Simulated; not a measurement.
The gradient vanishes at this geometry of InF2.

```xyz
3

In     0.0000     0.0000     0.0000
F      0.0000     0.0000     2.0286
F      0.0000     0.0000    -2.0286
```
Charge 0, spin multiplicity 2.

### Question
A frequency calculation with PBE/def2-TZVP with def2 ECPs, unrestricted follows. What does it show?

### Answer
Saddle of order 2, 108i, 108i cm⁻¹. Modes (cm⁻¹): 108i, 108i, 447, 485. The lowest imaginary mode moves mainly F2, F3. Stepping along it and relaxing lowers the energy by 6.37 kcal/mol: the bonds are kept, in a shape that is bent, 119° (that point against this one: sorted bond angles differing by up to 61°), and the point group is then C2v (minimum). At the final point <S²> = 0.75. Spin–orbit coupling is left out, which matters for heavy atoms.
